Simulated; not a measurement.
Dispersion coefficients C6 (hartree bohr^6) between ground-configuration atoms and ions, from the Casimir-Polder integral (3/pi) of alpha_A(iw) alpha_B(iw). Calculated with a radial shooting solver on a logarithmic mesh with Libxc functionals: non-relativistic Kohn-Sham, exchange-only LDA, spin-polarised, spherical densities, point nucleus; open shells are filled with parallel spins first (spin-orbit coupling, left out, can overturn this in heavy ions). Response by self-consistent Sternheimer equations with the Hartree and adiabatic exchange-only LDA kernel. For heavy and open-shell atoms this level of theory can miss by tens of per cent.

C6,Xe,Cs+,Ba2+,La3+,Ce4+,Pr5+,Nd6+,Pm7+,Sm8+
Xe,332.9,,,,,,,,
Cs+,220.6,150.0,,,,,,,
Ba2+,160.8,111.2,83.46,,,,,,
La3+,123.7,86.62,65.60,51.94,,,,,
Ce4+,98.54,69.71,53.19,42.35,34.70,,,,
Pr5+,80.57,57.45,44.09,35.28,29.03,24.36,,,
Nd6+,66.30,47.30,36.34,29.10,23.97,20.14,16.66,,
Pm7+,55.09,39.39,30.32,24.33,20.07,16.89,13.98,11.75,
Sm8+,46.10,33.00,25.44,20.44,16.88,14.22,11.78,9.912,8.366

Static polarisabilities (bohr^3): Xe ([Xe]) 30.71, Cs+ ([Xe]) 17.05, Ba2+ ([Xe]) 11.24, La3+ ([Xe]) 8.071, Ce4+ ([Xe]) 6.117, Pr5+ ([Xe]) 4.808, Nd6+ ([Kr] 4d10 4f2 5s2 5p4) 3.969, Pm7+ ([Kr] 4d10 4f3 5s2 5p3) 3.276, Sm8+ ([Kr] 4d10 4f4 5s2 5p2) 2.734. The combination rule 2 Ca Cb / ((alpha_b/alpha_a) Ca + (alpha_a/alpha_b) Cb) gives 20.13 for Pm7+-Ce4+, against 20.07 from the integral.

Timing: 9 timed runs behind this took 1.1 to 3.7 s of wall time each (median 1.1 s), on one thread (processor not recorded).
